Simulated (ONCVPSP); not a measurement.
# Scattering properties, ONCV potential for V (Z = 23)

ONCVPSP 4.0.1 input, shortened (lines: element, Z, core and valence counts, functional; n l f; lmax; l rc ep ncon nbas qcut; lloc lpopt rc5 dvloc0; l nproj debl; icmod fcfact rcfact), PBEsol, scalar-relativistic:

```
  V 23.00    4    3  -116133      upf
    1    0    2.00
    2    0    2.00
    2    1    6.00
    3    0    2.00
    3    1    6.00
    3    2    3.00
    4    0    2.00
    2
    0    2.75    0.00    4    8    2.80
    1    1.60    0.00    4    9   10.90
    2    1.80    0.00    4    9   10.50
    4    3    1.20    0.00
    0    2    2.50
    1    2    3.50
    2    2    1.20
    2    0.40    0.95
```

The phase is arctan(r·R′/R) of the radial function R(r), unwrapped; energies in Ha, scanned from -3 to 5 Ha. A pole is an energy at which the radial function vanishes at the test radius. The pseudo phase is shifted by a multiple of π to meet the all-electron one at the reference energy, and phase errors are pseudo minus all-electron; the curves can meet again beyond the range given. Levels narrower than the energy grid can be missing from the lists of poles. n/a: not evaluated, since a narrow level or a reset projector energy made the automatic matching unsafe.

| channel | radius (bohr) | reference energy (Ha) | poles, all-electron | poles, pseudo | unbroken range about the reference energy with phases within 0.05 rad | phase error 1 Ha above the reference energy (rad) |
| --- | --- | --- | --- | --- | --- | --- |
| s | 2.79 | -0.17 | 0.77, 4.46 | 0.78, 4.26 | n/a | n/a |
| p | 1.63 | -1.62 | -1.11 | -1.11 | the whole range | -0.000 |
| d | 1.83 | -0.19 | 0.27 | 0.27 | the whole range | +0.000 |

Note: no bound ghost flagged; GHOST(+) flagged for s at 10.2 eV.

Phases in the p channel:

| E (Ha) | all-electron | pseudo |
| --- | --- | --- |
| -2.98 | 1.004 | 1.004 |
| -2.54 | 0.708 | 0.708 |
| -2.10 | -0.272 | -0.272 |
| -1.66 | -1.230 | -1.230 |
| -1.22 | -1.529 | -1.529 |
| -0.78 | -1.671 | -1.671 |
| -0.34 | -1.774 | -1.774 |
| 0.10 | -1.874 | -1.874 |
| 0.54 | -1.999 | -1.999 |
| 0.98 | -2.189 | -2.189 |
| 1.42 | -2.533 | -2.533 |
| 1.86 | -3.139 | -3.139 |
| 2.30 | -3.767 | -3.767 |
| 2.74 | -4.127 | -4.128 |
| 3.18 | -4.318 | -4.318 |
| 3.62 | -4.431 | -4.431 |
| 4.06 | -4.505 | -4.505 |
| 4.50 | -4.558 | -4.559 |
| 4.94 | -4.599 | -4.599 |

Timing: the ONCVPSP run behind this took 4.2 s on one thread (processor not recorded).
